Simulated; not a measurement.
The geometry has C4v symmetry (within 0.05 Å) and had no frequency check at the DFT level, so a distortion to lower symmetry isn't ruled out.

Species: chlorogallium phthalocyanine (charge 0, multiplicity 1).

Calculation: PBE-D3(BJ)/def2-SVP. No frequencies were computed at this level.

Input:
```yaml
crystal:
  periodic: [false, false, false]
  atoms:
    - { symbol: Ga, position_ang: [-0.000156, 0.000026, 0.582401] }
    - { symbol: N, position_ang: [1.943387, -0.000402, 0.058615] }
    - { symbol: N, position_ang: [2.364037, 2.363043, 0.01212] }
    - { symbol: C, position_ang: [2.739128, 1.107984, 0.023704] }
    - { symbol: C, position_ang: [2.738653, -1.109127, 0.023694] }
    - { symbol: C, position_ang: [4.12653, 0.701908, -0.032374] }
    - { symbol: C, position_ang: [4.126225, -0.703645, -0.032397] }
    - { symbol: C, position_ang: [5.313159, 1.416882, -0.077732] }
    - { symbol: C, position_ang: [5.312543, -1.419134, -0.077748] }
    - { symbol: C, position_ang: [6.493541, 0.695761, -0.119903] }
    - { symbol: C, position_ang: [6.493238, -0.698526, -0.119914] }
    - { symbol: H, position_ang: [5.30328, 2.495047, -0.076338] }
    - { symbol: H, position_ang: [5.302194, -2.497295, -0.076368] }
    - { symbol: H, position_ang: [7.43715, 1.220252, -0.152214] }
    - { symbol: H, position_ang: [7.436619, -1.223428, -0.152234] }
    - { symbol: N, position_ang: [0.000392, 1.943404, 0.057969] }
    - { symbol: N, position_ang: [-2.363045, 2.364036, 0.010633] }
    - { symbol: C, position_ang: [-1.107987, 2.739129, 0.022415] }
    - { symbol: C, position_ang: [1.109128, 2.738662, 0.023143] }
    - { symbol: C, position_ang: [-0.701896, 4.12651, -0.034036] }
    - { symbol: C, position_ang: [0.703658, 4.126213, -0.033564] }
    - { symbol: C, position_ang: [-1.416859, 5.313122, -0.080036] }
    - { symbol: C, position_ang: [1.419158, 5.31252, -0.079072] }
    - { symbol: C, position_ang: [-0.695728, 6.493492, -0.12236] }
    - { symbol: C, position_ang: [0.698559, 6.493197, -0.121887] }
    - { symbol: H, position_ang: [-2.495024, 5.303239, -0.079026] }
    - { symbol: H, position_ang: [2.497318, 5.302177, -0.077295] }
    - { symbol: H, position_ang: [-1.220214, 7.437087, -0.155173] }
    - { symbol: H, position_ang: [1.223467, 7.43657, -0.154313] }
    - { symbol: N, position_ang: [-1.943422, 0.000413, 0.057564] }
    - { symbol: N, position_ang: [-2.364043, -2.363041, 0.011032] }
    - { symbol: C, position_ang: [-2.73914, -1.107979, 0.022335] }
    - { symbol: C, position_ang: [-2.738674, 1.109135, 0.0221] }
    - { symbol: C, position_ang: [-4.126511, -0.701914, -0.034519] }
    - { symbol: C, position_ang: [-4.126216, 0.703641, -0.034688] }
    - { symbol: C, position_ang: [-5.31311, -1.416905, -0.080395] }
    - { symbol: C, position_ang: [-5.312518, 1.419112, -0.080769] }
    - { symbol: C, position_ang: [-6.493475, -0.6958, -0.123292] }
    - { symbol: C, position_ang: [-6.493183, 0.698486, -0.123476] }
    - { symbol: H, position_ang: [-5.303221, -2.49507, -0.078843] }
    - { symbol: H, position_ang: [-5.302182, 2.497273, -0.079548] }
    - { symbol: H, position_ang: [-7.437062, -1.220306, -0.155996] }
    - { symbol: H, position_ang: [-7.43655, 1.223377, -0.156379] }
    - { symbol: N, position_ang: [-0.000428, -1.943397, 0.058161] }
    - { symbol: N, position_ang: [2.363032, -2.364028, 0.012101] }
    - { symbol: C, position_ang: [1.107969, -2.739119, 0.023194] }
    - { symbol: C, position_ang: [-1.109143, -2.738659, 0.022728] }
    - { symbol: C, position_ang: [0.701912, -4.126499, -0.033515] }
    - { symbol: C, position_ang: [-0.70364, -4.126208, -0.033814] }
    - { symbol: C, position_ang: [1.416908, -5.313101, -0.079227] }
    - { symbol: C, position_ang: [-1.419108, -5.312515, -0.079821] }
    - { symbol: C, position_ang: [0.695809, -6.493472, -0.122057] }
    - { symbol: C, position_ang: [-0.698478, -6.493183, -0.122348] }
    - { symbol: H, position_ang: [2.495073, -5.303207, -0.077648] }
    - { symbol: H, position_ang: [-2.497269, -5.302179, -0.078625] }
    - { symbol: H, position_ang: [1.220316, -7.437061, -0.154701] }
    - { symbol: H, position_ang: [-1.223363, -7.436556, -0.155165] }
    - { symbol: Cl, position_ang: [-0.000737, 0.00016, 2.694505] }
basis:
  gaussian: { orbitals: def2-svp }
hamiltonian:
  xc: pbe
  dispersion: d3bj
relax:
  max_steps: 150
  f_tol: 0.02
scf:
  lower_state_search: light
```

Output:

```
Functional definition: PBE
7910 factors; their error is unknown
mean field evaluation 1: about -110112.8616 eV, gradient 1.4e2 eV
mean field evaluation 2: about -110070.3369 eV, gradient 2.0e2 eV
mean field evaluation 4: about -110158.7832 eV, gradient 3.0e1 eV
mean field evaluation 8: about -110161.0486 eV, gradient 2.2e-1 eV
mean field evaluation 16: about -110160.4840 eV, gradient 6.9e-2 eV
mean field -110160.48401611 eV, -4048.3231181343 hartree, gradient 2.7e-5 eV, S^2 0.000000; 0 other end points of the search recorded, 0 dependent functions left out
reference -110160.48410047 eV, -4048.3231212341 hartree; 156, 156 occupied and 534, 534 virtual orbitals, 7910 factors
relax step   1: F+E_penalty+E_count = -110163.23779863 eV  Δ(F+E_penalty+E_count) = +0.000e0 eV  max|allowed force component| = 1.504e0 eV/Å  Δτ_max = 0.0000 Å  (45 SCF iters, accepted)
these checks for a lower state are left out or cut short: starts, cluster_reference, orbital_swaps, neighbouring_geometries, increment
7910 factors; their error is unknown
mean field evaluation 32: about -110161.6275 eV, gradient 8.8e-2 eV
mean field -110161.05122778 eV, -4048.3439627784 hartree, gradient 2.8e-5 eV, S^2 0.000000; 0 other end points of the search recorded, 0 dependent functions left out
reference -110161.05131335 eV, -4048.3439659231 hartree; 156, 156 occupied and 534, 534 virtual orbitals, 7910 factors
relax step   2: F+E_penalty+E_count = -110163.79148046 eV  Δ(F+E_penalty+E_count) = -5.537e-1 eV  max|allowed force component| = 2.923e-1 eV/Å  Δτ_max = 0.0739 Å  (38 SCF iters, accepted)
these checks for a lower state are left out or cut short: starts, cluster_reference, orbital_swaps, neighbouring_geometries, increment
7910 factors; their error is unknown
mean field -110161.09786490 eV, -4048.3456766610 hartree, gradient 2.5e-5 eV, S^2 0.000000; 0 other end points of the search recorded, 0 dependent functions left out
reference -110161.09795093 eV, -4048.3456798226 hartree; 156, 156 occupied and 534, 534 virtual orbitals, 7910 factors
relax step   3: F+E_penalty+E_count = -110163.83442287 eV  Δ(F+E_penalty+E_count) = -4.294e-2 eV  max|allowed force component| = 4.814e-2 eV/Å  Δτ_max = 0.0292 Å  (39 SCF iters, accepted)
these checks for a lower state are left out or cut short: starts, cluster_reference, orbital_swaps, neighbouring_geometries, increment
7910 factors; their error is unknown
mean field -110161.09901556 eV, -4048.3457189470 hartree, gradient 2.4e-5 eV, S^2 0.000000; 0 other end points of the search recorded, 0 dependent functions left out
reference -110161.09910160 eV, -4048.3457221088 hartree; 156, 156 occupied and 534, 534 virtual orbitals, 7910 factors
relax step   4: F+E_penalty+E_count = -110163.83486243 eV  Δ(F+E_penalty+E_count) = -4.396e-4 eV  max|allowed force component| = 1.980e-2 eV/Å  Δτ_max = 0.0115 Å  (38 SCF iters, accepted)
7910 factors; their error is unknown
mean field evaluation 64: about -110161.6604 eV, gradient 2.5e0 eV
mean field evaluation 96: about -110158.1126 eV, gradient 3.4e-1 eV
mean field -110161.09901556 eV, -4048.3457189470 hartree, gradient 2.6e-5 eV, S^2 0.000000; 3 other end points of the search recorded, 0 dependent functions left out
reference -110161.09910160 eV, -4048.3457221088 hartree; 156, 156 occupied and 534, 534 virtual orbitals, 7910 factors
Total energy: -110163.83494846 eV, -4048.4462626267 hartree
Atom 0 at    -0.000155     0.000014     0.577631 Å, force    -0.000006     0.000017    -0.007588 eV/Å
Atom 1 at     1.972811    -0.000414     0.079208 Å, force    -0.009942     0.000012    -0.016189 eV/Å
Atom 2 at     2.396305     2.395301     0.031057 Å, force     0.004233     0.004235    -0.004690 eV/Å
Atom 3 at     2.779188     1.124126     0.036273 Å, force     0.003482    -0.001321     0.019728 eV/Å
Atom 4 at     2.778711    -1.125294     0.036256 Å, force     0.003489     0.001307     0.019763 eV/Å
Atom 5 at     4.178458     0.707392    -0.024880 Å, force    -0.002719    -0.006387    -0.004104 eV/Å
Atom 6 at     4.178158    -0.709153    -0.024893 Å, force    -0.002722     0.006386    -0.004173 eV/Å
Atom 7 at     5.376559     1.434020    -0.082599 Å, force     0.003567     0.000258    -0.002433 eV/Å
Atom 8 at     5.375950    -1.436288    -0.082629 Å, force     0.003568    -0.000257    -0.002392 eV/Å
Atom 9 at     6.574656     0.706368    -0.134804 Å, force    -0.002804     0.003786    -0.001359 eV/Å
Atom 10 at     6.574356    -0.709144    -0.134813 Å, force    -0.002811    -0.003783    -0.001467 eV/Å
Atom 11 at     5.361797     2.533563    -0.082808 Å, force    -0.000729    -0.002677    -0.000708 eV/Å
Atom 12 at     5.360719    -2.535825    -0.082866 Å, force    -0.000725     0.002677    -0.000693 eV/Å
Atom 13 at     7.534887     1.242657    -0.176339 Å, force    -0.002146    -0.002080     0.000717 eV/Å
Atom 14 at     7.534359    -1.245840    -0.176364 Å, force    -0.002144     0.002081     0.000730 eV/Å
Atom 15 at     0.000396     1.972828     0.078596 Å, force     0.000007    -0.009953    -0.016144 eV/Å
Atom 16 at    -2.395307     2.396307     0.029639 Å, force    -0.004239     0.004242    -0.004659 eV/Å
Atom 17 at    -1.124132     2.779189     0.035051 Å, force     0.001309     0.003485     0.019693 eV/Å
Atom 18 at     1.125287     2.778717     0.035732 Å, force    -0.001312     0.003495     0.019729 eV/Å
Atom 19 at    -0.707382     4.178438    -0.026475 Å, force     0.006391    -0.002718    -0.004086 eV/Å
Atom 20 at     0.709162     4.178142    -0.026029 Å, force    -0.006386    -0.002725    -0.004177 eV/Å
Atom 21 at    -1.433995     5.376517    -0.084846 Å, force    -0.000259     0.003569    -0.002337 eV/Å
Atom 22 at     1.436314     5.375915    -0.083939 Å, force     0.000259     0.003567    -0.002365 eV/Å
Atom 23 at    -0.706329     6.574598    -0.137226 Å, force    -0.003786    -0.002803    -0.001322 eV/Å
Atom 24 at     0.709184     6.574302    -0.136765 Å, force     0.003785    -0.002815    -0.001621 eV/Å
Atom 25 at    -2.533537     5.361752    -0.085393 Å, force     0.002677    -0.000731    -0.000745 eV/Å
Atom 26 at     2.535851     5.360687    -0.083818 Å, force    -0.002676    -0.000725    -0.000687 eV/Å
Atom 27 at    -1.242606     7.534813    -0.179268 Å, force     0.002080    -0.002145     0.000712 eV/Å
Atom 28 at     1.245890     7.534291    -0.178493 Å, force    -0.002083    -0.002145     0.000788 eV/Å
Atom 29 at    -1.972854     0.000416     0.078143 Å, force     0.009957    -0.000005    -0.016142 eV/Å
Atom 30 at    -2.396322    -2.395301     0.029874 Å, force    -0.004234    -0.004226    -0.004713 eV/Å
Atom 31 at    -2.779208    -1.124125     0.034839 Å, force    -0.003499     0.001306     0.019715 eV/Å
Atom 32 at    -2.778730     1.125294     0.034704 Å, force    -0.003486    -0.001312     0.019681 eV/Å
Atom 33 at    -4.178445    -0.707395    -0.027077 Å, force     0.002732     0.006388    -0.004219 eV/Å
Atom 34 at    -4.178144     0.709150    -0.027185 Å, force     0.002714    -0.006393    -0.004088 eV/Å
Atom 35 at    -5.376515    -1.434028    -0.085388 Å, force    -0.003573    -0.000257    -0.002266 eV/Å
Atom 36 at    -5.375905     1.436281    -0.085615 Å, force    -0.003573     0.000261    -0.002287 eV/Å
Atom 37 at    -6.574585    -0.706379    -0.138249 Å, force     0.002820    -0.003790    -0.001807 eV/Å
Atom 38 at    -6.574283     0.709133    -0.138389 Å, force     0.002803     0.003787    -0.001226 eV/Å
Atom 39 at    -5.361751    -2.533571    -0.085524 Å, force     0.000726     0.002676    -0.000704 eV/Å
Atom 40 at    -5.360677     2.535818    -0.085889 Å, force     0.000732    -0.002678    -0.000779 eV/Å
Atom 41 at    -7.534793    -1.242671    -0.180294 Å, force     0.002144     0.002085     0.000837 eV/Å
Atom 42 at    -7.534264     1.245826    -0.180474 Å, force     0.002143    -0.002081     0.000691 eV/Å
Atom 43 at    -0.000438    -1.972827     0.078715 Å, force    -0.000007     0.009954    -0.016195 eV/Å
Atom 44 at     2.395291    -2.396307     0.031035 Å, force     0.004233    -0.004229    -0.004682 eV/Å
Atom 45 at     1.124113    -2.779188     0.035770 Å, force    -0.001314    -0.003495     0.019670 eV/Å
Atom 46 at    -1.125307    -2.778716     0.035235 Å, force     0.001314    -0.003497     0.019805 eV/Å
Atom 47 at     0.707396    -4.178436    -0.026004 Å, force    -0.006384     0.002720    -0.004051 eV/Å
Atom 48 at    -0.709148    -4.178140    -0.026315 Å, force     0.006386     0.002725    -0.004217 eV/Å
Atom 49 at     1.434041    -5.376511    -0.084034 Å, force     0.000258    -0.003568    -0.002332 eV/Å
Atom 50 at    -1.436267    -5.375912    -0.084662 Å, force    -0.000257    -0.003560    -0.002502 eV/Å
Atom 51 at     0.706405    -6.574590    -0.136864 Å, force     0.003782     0.002802    -0.001225 eV/Å
Atom 52 at    -0.709108    -6.574295    -0.137162 Å, force    -0.003784     0.002812    -0.001563 eV/Å
Atom 53 at     2.533584    -5.361744    -0.083984 Å, force    -0.002677     0.000729    -0.000762 eV/Å
Atom 54 at    -2.535804    -5.360685    -0.085156 Å, force     0.002676     0.000723    -0.000626 eV/Å
Atom 55 at     1.242706    -7.534804    -0.178649 Å, force    -0.002078     0.002144     0.000673 eV/Å
Atom 56 at    -1.245791    -7.534283    -0.179222 Å, force     0.002082     0.002143     0.000779 eV/Å
Atom 57 at    -0.000754     0.000116     2.783228 Å, force     0.000003    -0.000019    -0.003386 eV/Å
Dipole moment:     0.000168    -0.000021    -0.620210 e Å
```

Cost: very roughly 11 core-minutes.
